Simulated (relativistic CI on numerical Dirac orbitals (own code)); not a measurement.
## Energy levels of Bi¹³⁺

These numbers are calculated, not measured: Dirac-Coulomb-Breit CI, separate exchange-only KLI orbitals for each configuration, model QED (radiative potential, 1s self-energy scaled to tabulated hydrogen-like ionisation energies), unscaled Slater integrals (own radial code, finite nucleus).

CI space (outside the closed core [Kr] 4d10): 4f14 5s2 5p6 5d2, 4f14 5s2 5p6 5d 5f, 4f14 5s2 5p5 5d3, 4f14 5s2 5p6 5d 6s, 4f14 5s2 5p6 5f2, 4f14 5s2 5p6 5d 6p, 4f14 5s2 5p6 6s2, 4f14 5s2 5p6 5d 5g, 4f14 5s 5p6 5d3, 4f14 5s2 5p6 6s 6p, 4f14 5s2 5p5 5d2 5f, 4f14 5s2 5p6 5f 6s, 4f14 5s2 5p6 5d 6d, 4f14 5s2 5p6 6p2, 4f14 5s2 5p6 5f 6p, 4f14 5s2 5p6 5g2, 4f14 5s2 5p6 5d 7s, 4f14 5s2 5p5 5d2 5g, 4f14 5s2 5p5 5d2 6s, 4f14 5s 5p6 5d2 5f, 4f14 5s2 5p6 5g 6s, 4f14 5s2 5p6 5d 7p, 4f14 5s2 5p6 5d 6f, 4f13 5s2 5p6 5d3, 4f14 5s2 5p6 5d 7d, 4f14 5s2 5p5 5d2 6p, 4f14 5s2 5p6 5g 6p, 4f14 5s2 5p6 5f 5g, 4f14 5s2 5p6 5d 8s, 4f14 5p6 5d4, 4f14 5p5 5d5. Double excitations out of closed p, d and f shells are left out; levels of such configurations are missing from the list, as are those of other unlisted configurations, and high levels can miss mixing partners. Some configurations lack a partner that the ground configuration has and come out too high, among them 4f14 5s2 5p5 5d2 5f, 4f14 5s2 5p5 5d2 5g, 4f14 5s2 5p5 5d2 6s, 4f14 5s 5p6 5d2 5f, 4f14 5s2 5p5 5d2 6p.

The lowest level is 4f14 5s2 5p6 5d2 3F_2, with 81 % of that term; Hund's rules for 4f14 5s2 5p6 5d2 give 3F with J = 2, in agreement.

```
No.       Configuration  Term  J  E (cm⁻¹)   %  Landé g        jj configuration (%)
  1    4f14 5s2 5p6 5d2    3F  2         0  81    0.734                5d3/2^2 (96)
  2    4f14 5s2 5p6 5d2    3P  0     27554  83                         5d3/2^2 (92)
  3    4f14 5s2 5p6 5d2    3F  3     30938  99    1.082            5d3/2 5d5/2 (99)
  4    4f14 5s2 5p6 5d2    3P  2     45376  47    1.192            5d3/2 5d5/2 (96)
  5    4f14 5s2 5p6 5d2    3F  4     47084  57    1.143            5d3/2 5d5/2 (84)
  6    4f14 5s2 5p6 5d2    3P  1     49470  99    1.500            5d3/2 5d5/2 (99)
  7    4f14 5s2 5p6 5d2    1G  4     75554  57    1.105                5d5/2^2 (84)
  8    4f14 5s2 5p6 5d2    3P  2     83087  50    1.238                5d5/2^2 (98)
  9    4f14 5s2 5p6 5d2    1S  0    122508  84                         5d5/2^2 (92)
 10  4f14 5s2 5p6 5d 6s    3D  1    471723  99    0.498               5d3/2 6s (99)
 11  4f14 5s2 5p6 5d 6s    3D  2    474907  71    1.119               5d3/2 6s (98)
 12  4f14 5s2 5p6 5d 6s    3D  3    507596  99    1.333               5d5/2 6s (99)
 13  4f14 5s2 5p6 5d 6s    1D  2    514272  71    1.046               5d5/2 6s (98)
 14    4f14 5s2 5p5 5d3   5F°  2    552144  32    1.147        5p3/2^3 5d3/2^3 (80)
 15    4f14 5s2 5p5 5d3   5D°  1    555401  45    0.991        5p3/2^3 5d3/2^3 (75)
 16    4f14 5s2 5p5 5d3   5D°  0    562293  84                 5p3/2^3 5d3/2^3 (67)
 17    4f14 5s2 5p5 5d3   5F°  3    565856  44    1.204  5p3/2^3 5d3/2^2 5d5/2 (63)
 18    4f14 5s2 5p5 5d3   5S°  2    577202  47    1.754  5p3/2^3 5d3/2^2 5d5/2 (81)
 19    4f14 5s2 5p5 5d3   5D°  3    577965  28    1.224        5p3/2^3 5d3/2^3 (57)
 20    4f14 5s2 5p5 5d3   5F°  4    578158  44    1.279  5p3/2^3 5d3/2^2 5d5/2 (75)
 21    4f14 5s2 5p5 5d3   3F°  2    586918  43    1.027  5p3/2^3 5d3/2^2 5d5/2 (87)
 22    4f14 5s2 5p5 5d3   5G°  5    589870  40    1.254  5p3/2^3 5d3/2^2 5d5/2 (68)
 23    4f14 5s2 5p5 5d3   3D°  1    590819  39    0.855  5p3/2^3 5d3/2^2 5d5/2 (86)
 24    4f14 5s2 5p5 5d3   5D°  4    593615  36    1.267  5p3/2^3 5d3/2^2 5d5/2 (78)
 25    4f14 5s2 5p5 5d3   3G°  3    594408  44    0.981  5p3/2^3 5d3/2^2 5d5/2 (86)
 26    4f14 5s2 5p5 5d3   3H°  6    598301  41    1.203  5p3/2^3 5d3/2^2 5d5/2 (80)
 27    4f14 5s2 5p5 5d3   3P°  0    604095  58           5p3/2^3 5d3/2^2 5d5/2 (64)
 28    4f14 5s2 5p5 5d3   3G°  4    605093  33    1.125  5p3/2^3 5d3/2^2 5d5/2 (70)
 29    4f14 5s2 5p5 5d3   3D°  3    609613  22    1.178  5p3/2^3 5d3/2^2 5d5/2 (76)
 30    4f14 5s2 5p5 5d3   3D°  2    610932  21    1.257  5p3/2^3 5d3/2^2 5d5/2 (55)
 31    4f14 5s2 5p5 5d3   3P°  1    611230  33    1.549  5p3/2^3 5d3/2^2 5d5/2 (79)
 32    4f14 5s2 5p5 5d3   3D°  2    616511  33    1.180  5p3/2^3 5d3/2 5d5/2^2 (54)
 33    4f14 5s2 5p5 5d3   3G°  4    617379  38    1.069  5p3/2^3 5d3/2 5d5/2^2 (50)
 34  4f14 5s2 5p6 5d 6p   3F°  2    618637  58    0.838            5d3/2 6p1/2 (82)
 35    4f14 5s2 5p5 5d3   3G°  5    620648  33    1.148  5p3/2^3 5d3/2 5d5/2^2 (58)
 36    4f14 5s2 5p5 5d3   3G°  3    621074  50    0.824  5p3/2^3 5d3/2^2 5d5/2 (50)
 37    4f14 5s2 5p5 5d3   5F°  5    622168  33    1.214  5p3/2^3 5d3/2^2 5d5/2 (54)
 38    4f14 5s2 5p5 5d3   5D°  4    622786  38    1.271  5p3/2^3 5d3/2 5d5/2^2 (47)
 39  4f14 5s2 5p6 5d 6p   3D°  1    624666  59    0.759            5d3/2 6p1/2 (93)
 40    4f14 5s2 5p5 5d3   5G°  6    626556  45    1.167  5p3/2^3 5d3/2 5d5/2^2 (68)
 41    4f14 5s2 5p5 5d3   3D°  2    627571  34    1.138  5p3/2^3 5d3/2 5d5/2^2 (73)
 42    4f14 5s2 5p5 5d3   3G°  3    629962  19    1.179  5p3/2^3 5d3/2 5d5/2^2 (78)
 43    4f14 5s2 5p5 5d3   3D°  3    633796  54    1.278  5p3/2^3 5d3/2 5d5/2^2 (78)
 44    4f14 5s2 5p5 5d3   3G°  4    635234  39    1.085  5p3/2^3 5d3/2 5d5/2^2 (65)
 45    4f14 5s2 5p5 5d3   3H°  5    635965  39    1.088  5p3/2^3 5d3/2 5d5/2^2 (80)
```

Energies count from the lowest computed level; ° marks odd parity. Filled j subshells are mostly left out of the jj labels.

The mean weight of the leading LS term, summed over parents, in these 45 levels is 51 %, and that of the leading jj configuration (from the same eigenvectors) 78 %, so jj coupling describes them better and the LS labels are nominal.

At this charge transitions that keep the count of f electrons are usually good to a few per cent. Terms inside the open d or f shell come out 10 to 20 % too wide with unscaled integrals. Levels and lines within the n = 5 or 6 shells can be off by up to 10 % or somewhat more, and those that change n by about 2 %, since core polarisation is missing. Levels that differ in their count of f electrons can be misplaced by several ten thousand cm⁻¹, since the correlation energy of f electrons is missing or only estimated; rates across such gaps can be off by orders of magnitude.

LS names give the leading component of a level, which can be under half, so a name can repeat, a term be missing and a line seem to break the LS rules.

Cost: the run behind this needed 3.4 s of wall time on one thread of Intel Xeon 6975P-C (Granite Rapids). The host was shared with other jobs.
